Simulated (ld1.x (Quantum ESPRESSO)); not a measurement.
**Scattering properties, ultrasoft potential for ytterbium (Yb)**

- Element: Yb
- Generator: ld1.x (Quantum ESPRESSO) 7.5
- Type: ultrasoft
- Functional: PBE
- Relativity: scalar-relativistic
- Frozen core: [Kr] 4d10
- Valence charge: 24
- Reference configuration: 4f14 5s2 5p6 5d1 6s1 6p0
- Partial waves: 5s (bound): rcut 1.60, rcutus 2.25 bohr; 6s (bound): rcut 1.60, rcutus 2.25 bohr; 5p (bound): rcut 1.95, rcutus 2.55 bohr; 6p (bound, empty): rcut 1.95, rcutus 2.55 bohr; 5d (bound): rcut 3.25, rcutus 4.15 bohr; 5d channel at 4.05 Ry: rcut 3.25, rcutus 4.15 bohr; 4f (bound): rcut 0.90, rcutus 1.05 bohr; 4f channel at 1.45 Ry: rcut 0.90, rcutus 1.05 bohr
- Local potential: all-electron potential smoothed inside 2.05 bohr (lloc = -1)
- Core correction: a·sin(br)/r model core inside 1.05 bohr
- Augmentation charge: PSQ, radius 0.90 bohr

The phase is arctan(r·u′/u) with u = r·R(r), unwrapped; energies in Ry, scanned from -6 to 5 Ry. A pole is an energy at which the radial function vanishes at the test radius. The pseudo phase is shifted by a multiple of π to meet the all-electron one at the reference energy, and phase errors are pseudo minus all-electron; the curves can meet again beyond the range given. Levels narrower than the energy grid can be missing from the lists of poles.

| channel | radius (bohr) | reference energy (Ry) | poles, all-electron | poles, pseudo | unbroken range about the reference energy with phases within 0.05 rad | phase error 1 Ry above the reference energy (rad) |
| --- | --- | --- | --- | --- | --- | --- |
| s | 4.52 | -0.29 | 0.09, 2.71 | 0.09, 2.73 | below 4.2 | +0.001 |
| p | 4.52 | -0.09 | -1.98, 0.69, 3.54 | -1.98, 0.64, 2.72 | -0.9 to 1.0 | -0.034 |
| d | 4.52 | -0.05 | 0.13, 1.91 | 0.10, 1.58, 4.99 | below 0.1 | -0.599 |
| f | 4.52 | -0.21 | 1.54, 3.89 | 1.54, 3.89 | the whole range | +0.000 |

The ghost test of this file was not conclusive. Its overlap operator is not positive definite in a basis up to 400 Ry (lowest eigenvalue p -1.83), so the file is unfit for use: the generalised eigenproblem breaks down once the basis is large enough, and its test numbers describe a broken file.

Phases in the f channel:

```tsv
E (Ry)	all-electron	pseudo
-6.00	1.482	1.482
-5.74	1.481	1.481
-5.48	1.479	1.479
-5.22	1.476	1.476
-4.96	1.474	1.474
-4.70	1.472	1.472
-4.44	1.469	1.469
-4.18	1.466	1.466
-3.92	1.463	1.463
-3.66	1.460	1.460
-3.40	1.456	1.456
-3.14	1.452	1.452
-2.88	1.447	1.447
-2.62	1.442	1.442
-2.36	1.435	1.435
-2.10	1.428	1.428
-1.84	1.420	1.420
-1.58	1.410	1.410
-1.32	1.398	1.398
-1.06	1.383	1.383
-0.80	1.364	1.364
-0.54	1.337	1.337
-0.28	1.290	1.290
-0.02	1.243	1.243
0.24	1.117	1.117
0.50	0.760	0.760
0.76	-0.520	-0.519
1.02	-1.260	-1.260
1.28	-1.467	-1.467
1.54	-1.570	-1.569
1.80	-1.649	-1.649
2.06	-1.745	-1.745
2.32	-1.951	-1.950
2.58	-3.101	-3.097
2.84	-4.338	-4.336
3.10	-4.546	-4.545
3.36	-4.627	-4.627
3.62	-4.675	-4.675
3.88	-4.711	-4.711
4.14	-4.743	-4.743
4.40	-4.778	-4.776
4.66	-4.822	-4.819
4.92	-4.895	-4.889
```

The calculation behind this needed 3.6 s on one thread (processor not recorded).
